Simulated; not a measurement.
Ionisation ladder of nitrogen, from N I to N VII. Each ion is in the ground configuration listed by NIST, and IE = E(next ion) - E(this ion), with E = 0 for the bare nucleus. Calculated with a radial shooting solver on a logarithmic mesh with Libxc functionals: Dirac Kohn-Sham, BLYP, spin-unpolarised, spherical densities, finite nucleus; open shells fill j = l - 1/2 first; Fermi nuclear charge, rms radius 2.5582 fm.

species	configuration	IE, Delta-SCF (eV)	-e(HOMO) (eV)	HOMO	IE, NIST (eV)	kind	error (eV)
N I	[He] 2s2 2p3	13.561	7.052	2p3/2	14.534	exp.	-0.973
N II	[He] 2s2 2p2	28.886	20.694	2p1/2	29.601	semi-emp.	-0.716
N III	[He] 2s2 2p1	47.179	37.573	2p1/2	47.445	semi-emp.	-0.266
N IV	[He] 2s2	77.807	68.070	2s1/2	77.474	exp.	+0.334
N V	[He] 2s1	97.374	87.623	2s1/2	97.890	exp.	-0.516
N VI	[He]	561.54	512.07	1s1/2	552.07	theory	+9.5
N VII	1s1	657.19	611.24	1s1/2	667.05	theory	-9.9

Reference values: NIST Atomic Spectra Database (exp. = measured, semi-emp. = semi-empirical, theory = theoretical value adopted there). The ionisation energy per charge of the ion left behind rises most, in proportion, at N VI ([He]), from 19.475 to 93.591 eV. Against the entries that are not theoretical the mean signed error is -2.0 % and the largest -6.7 %. Spin polarisation and multiplet splitting are left out, so open shells lie too high by an amount that depends on their filling.

Beside tabulated values, note that spin-unpolarised runs miss the spin-polarisation part of the exchange energy of open shells.

Run times: 7 timed runs behind this took 0.02 to 2.5 s of wall time each (median 0.03 s), on one thread (processor not recorded).
